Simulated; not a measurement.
Question: The table gives one normalised radial function P(r) = r R(r) of Bk81+ in [Ne] 3s2 3p4 (r in bohr). Calculated with a radial shooting solver on a logarithmic mesh with Libxc functionals: scalar-relativistic Kohn-Sham, BLYP, spin-polarised, spherical densities, point nucleus; open shells are filled with parallel spins first (spin-orbit coupling, left out, can overturn this in heavy ions).

r	P
0.0006419	0.0141
0.0007122	0.0166
0.0007903	0.0196
0.0008839	0.0234
0.0009808	0.0275
0.001088	0.0324
0.001217	0.0387
0.001351	0.0455
0.001499	0.0536
0.001676	0.0639
0.00186	0.0752
0.002081	0.0895
0.002309	0.1052
0.002562	0.1236
0.002865	0.1468
0.003179	0.1720
0.003528	0.2014
0.003946	0.2384
0.004378	0.2782
0.004858	0.3242
0.005434	0.3813
0.006029	0.4422
0.00669	0.5113
0.007483	0.5956
0.008303	0.6837
0.009213	0.7813
0.01031	0.8970
0.01143	1.0137
0.01269	1.1379
0.01419	1.2778
0.01575	1.4100
0.01761	1.5496
0.01954	1.6706
0.02169	1.7755
0.02426	1.8603
0.02691	1.9016
0.02986	1.8951
0.0334	1.8208
0.03706	1.6772
0.04113	1.4521
0.046	1.1119
0.05104	0.7053
0.05664	0.2189
0.06335	-0.3750
0.07029	-0.9633
0.07799	-1.5507
0.08724	-2.1335
0.0968	-2.5812
0.1074	-2.8969
0.1201	-3.0549
0.1333	-3.0193
0.1491	-2.7953
0.1654	-2.4484
0.1836	-2.0168
0.2053	-1.5213
0.2278	-1.0883
0.2528	-0.7211
0.2828	-0.4215
0.3138	-0.2328
0.3482	-0.1165
0.3894	-0.0490
0.4321	-0.0194

Which n and l does it have? It may be an empty orbital.

Answer: n = 3, l = 1: the number of nodes gives n - l - 1 = 1, the rise at small r (about r^(l+1), flatter next to the nucleus through relativity) gives l, and the extent must fit the shell. The curve is that of 3p down; the table hardly tells the two spins apart. 3p down: eigenvalue -11636.1 eV, 1 radial node at r = 0.0591 bohr, <r> = 0.131 bohr, 90 % of the charge inside 0.195 bohr.

Cost: the calculation behind this took 0.12 s on one thread (processor not recorded).
